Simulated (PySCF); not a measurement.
C2HCl2, charge +1, singlet, at a GFN2-xTB geometry (a state made from the parent by changing its charge), with bond 4-3 at 2.0 times its length; BLYP/def2-SVP (PySCF).

PySCF was given this input:
```python
from pyscf import gto, scf, dft

mol = gto.M(
    atom='''
Cl    2.053182   -0.566584    0.151977
C     0.513949   -0.402768    0.063516
C    -0.767084   -0.360045   -0.000968
Cl   -3.011110    2.188981   -0.355457
H    -1.270631   -1.337155    0.070711
''',
    basis='def2-svp',
    charge=1,
    spin=0,
    verbose=4,
)

mf = dft.RKS(mol)
mf.xc = 'blyp'
mf.damp = 0.5
mf.diis_start_cycle = 5
mf.kernel()
```

Write the output that PySCF gives for this input, abridged.


```
PySCF version 2.14.0

[INPUT] verbose = 4
[INPUT] num. atoms = 5
[INPUT] num. electrons = 46
[INPUT] charge = 1
[INPUT] spin (= nelec alpha-beta = 2S) = 0
[INPUT] symmetry False subgroup None
[INPUT] Mole.unit = angstrom
[INPUT] Symbol           X                Y                Z      unit          X                Y                Z       unit  Magmom
[...]
nuclear repulsion = 132.597483764022
number of shells = 31
number of NR pGTOs = 127
number of NR cGTOs = 69
basis = def2-svp
ecp = {}

******** <class 'pyscf.dft.rks.RKS'> ********
method = RKS
initial guess = minao
damping factor = 0.5
level_shift factor = 0
DIIS = <class 'pyscf.scf.diis.CDIIS'>
diis_start_cycle = 5
diis_space = 8
diis_damp = 0
SCF conv_tol = 1e-09
SCF conv_tol_grad = None
SCF max_cycles = 50
direct_scf = True
direct_scf_tol = 1e-13
XC library pyscf.dft.libxc version 7.1.2
    S. Lehtola, C. Steigemann, M. J. T. Oliveira, and M. A. L. Marques,  SoftwareX 7, 1–5 (2018)
XC functionals = blyp
    A. D. Becke,  Phys. Rev. A 38, 3098 (1988)
    C. Lee, W. Yang, and R. G. Parr,  Phys. Rev. B 37, 785 (1988)
    B. Miehlich, A. Savin, H. Stoll, and H. Preuss,  Chem. Phys. Lett. 157, 200 (1989)
radial grids:
    Treutler-Ahlrichs [JCP 102, 346 (1995); DOI:10.1063/1.469408] (M4) radial grids

becke partition: Becke, JCP 88, 2547 (1988); DOI:10.1063/1.454033
pruning grids: <function nwchem_prune>
grids dens level: 3
symmetrized grids: False
atomic radii adjust function: <function treutler_atomic_radii_adjust>
small_rho_cutoff = 0
Set gradient conv threshold to 3.16228e-05
Initial guess from minao.
tot grids = 75808
init E= -996.957867940199
[...]
cycle= 1 E= -995.765144435488  delta_E= 1.19  |g|= 0.676  |ddm|= 2.55
[...]
cycle= 2 E= -988.43783421496  delta_E= 7.33  |g|= 2.51  |ddm|= 4.51
[...]
cycle= 3 E= -958.997973302634  delta_E= 29.4  |g|= 5.29  |ddm|= 17.6
[...]
cycle= 4 E= -975.191388498554  delta_E= -16.2  |g|= 4.59  |ddm|= 18.6
[...]
cycle= 5 E= -900.839112903344  delta_E= 74.4  |g|= 4.29  |ddm|= 19.1
[...]
cycle= 6 E= -764.624316841516  delta_E=  136  |g|= 8.66  |ddm|= 23.1
[...]
cycle= 7 E= -971.191715514946  delta_E= -207  |g|= 5.09  |ddm|= 10.4
[...]
cycle= 8 E= -970.160858350974  delta_E= 1.03  |g|= 6.21  |ddm|= 5.87
[...]
cycle= 9 E= -975.657801663617  delta_E= -5.5  |g|= 4.62  |ddm|= 3.24
[...]
cycle= 10 E= -975.236775014609  delta_E= 0.421  |g|= 4.81  |ddm|= 1.05
[...]
cycle= 11 E= -975.539143920161  delta_E= -0.302  |g|= 4.69  |ddm|=  0.3
[...]
[...]
[...]
cycle= 23 E= -996.010534473984  delta_E= -0.304  |g|= 0.551  |ddm|= 2.19

WARN: HOMO -0.434562897084574 == LUMO -0.433627870175347

cycle= 24 E= -996.109656726133  delta_E= -0.0991  |g|= 0.406  |ddm|= 2.17
[...]
cycle= 25 E= -996.068034430292  delta_E= 0.0416  |g|= 0.395  |ddm|=  2.2
[...]
cycle= 26 E= -995.804272000286  delta_E= 0.264  |g|= 0.659  |ddm|= 2.07
[...]
cycle= 27 E= -996.267073999024  delta_E= -0.463  |g|= 0.106  |ddm|= 2.06
[...]
cycle= 28 E= -996.127757070743  delta_E= 0.139  |g|= 0.375  |ddm|= 2.15
[...]
cycle= 29 E= -995.791214697074  delta_E= 0.337  |g|= 0.676  |ddm|=  1.9
[...]
cycle= 30 E= -995.800806927467  delta_E= -0.00959  |g|= 0.673  |ddm|= 0.0505
[...]
cycle= 31 E= -995.787696526099  delta_E= 0.0131  |g|= 0.671  |ddm|= 0.0968
[...]
cycle= 32 E= -995.793458319308  delta_E= -0.00576  |g|= 0.674  |ddm|= 0.0593
[...]
cycle= 33 E= -995.78434859857  delta_E= 0.00911  |g|= 0.68  |ddm|= 0.0838
[...]
cycle= 34 E= -995.788110436658  delta_E= -0.00376  |g|= 0.675  |ddm|= 0.0366
[...]
cycle= 35 E= -995.797274052388  delta_E= -0.00916  |g|= 0.673  |ddm|= 0.0548
[...]
cycle= 36 E= -996.200356272109  delta_E= -0.403  |g|= 0.413  |ddm|= 2.04
[...]
cycle= 37 E= -988.541123388088  delta_E= 7.66  |g|=  2.5  |ddm|= 4.18
[...]
cycle= 38 E= -996.0237645876  delta_E= -7.48  |g|= 0.541  |ddm|= 3.88
[...]
cycle= 39 E= -996.050911139134  delta_E= -0.0271  |g|= 0.426  |ddm|= 2.22
[...]
cycle= 40 E= -996.233269260456  delta_E= -0.182  |g|= 0.26  |ddm|= 2.19

WARN: HOMO -0.468509061918854 == LUMO -0.467526409721853

cycle= 41 E= -996.0691812072  delta_E= 0.164  |g|= 0.364  |ddm|= 2.19
[...]
cycle= 42 E= -995.915928486324  delta_E= 0.153  |g|= 0.671  |ddm|= 2.08
[...]
cycle= 43 E= -995.863526952068  delta_E= 0.0524  |g|= 0.673  |ddm|= 0.156
[...]
cycle= 44 E= -995.858290303118  delta_E= 0.00524  |g|= 0.681  |ddm|= 0.0473
[...]
cycle= 45 E= -996.264303295143  delta_E= -0.406  |g|= 0.16  |ddm|= 2.06
[...]
cycle= 46 E= -995.784616006387  delta_E= 0.48  |g|= 0.682  |ddm|= 2.06
[...]
cycle= 47 E= -995.778243149438  delta_E= 0.00637  |g|= 0.683  |ddm|= 0.0584
[...]
cycle= 48 E= -995.776633531728  delta_E= 0.00161  |g|= 0.683  |ddm|= 0.0401
[...]
cycle= 49 E= -995.780058711709  delta_E= -0.00343  |g|= 0.678  |ddm|= 0.0198

WARN: HOMO -0.470589060032787 == LUMO -0.470247065762766

cycle= 50 E= -995.969756473194  delta_E= -0.19  |g|= 0.658  |ddm|= 0.751
SCF not converged.
SCF energy = -995.969756473194
```

The run did not converge; its last values are not results.
